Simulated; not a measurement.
Np78+, 15 electrons, occupied as [Ne] 3s2 3p3.

All-electron calculation, scalar-relativistic Kohn-Sham, BLYP, spin-polarised, spherical densities, finite nucleus; open shells are filled with parallel spins first (spin-orbit coupling, left out, can overturn this in heavy ions); Fermi nuclear charge, rms radius 5.7436 fm. Program: a radial shooting solver on a logarithmic mesh with Libxc functionals.

Energy parts (hartree):
| part | energy |
|---|---|
| total | -20677.7604 |
| kinetic | 25600.0911 |
| electron-nucleus | -47657.5209 |
| Hartree | 1599.8113 |
| exchange-correlation | -220.1419 |

Orbitals (lengths in bohr, moments of r in powers of bohr; <r^-3> diverges for s and p1/2):
orbital  occ.  eigenvalue (hartree)  <1/r>      <r>  <r^-3>
1s up       1             -4644.478  125.0  0.01343       -
1s down     1             -4643.903  125.0  0.01343       -
2s up       1             -1081.021  29.77  0.05588       -
2s down     1             -1080.603  29.77  0.05587       -
2p up       3             -941.0649  24.74  0.05202   50900
2p down     3             -940.4864  24.74  0.05201   50880
3s up       1             -433.9848  11.78   0.1363       -
3s down     1             -432.2043  11.77   0.1364       -
3p up       3             -393.6976  10.36   0.1378   14700
3p down     0             -391.9372  10.35   0.1379   14690

The highest occupied level is 3p up at -10713.1 eV. Summed over all electrons, <r^2> = 0.1362 bohr^2, which gives a Langevin (diamagnetic) susceptibility term of -0.108 x 10^-6 cm^3/mol.

Cost: the calculation behind this took 0.11 s (wall time) on one thread (processor not recorded).
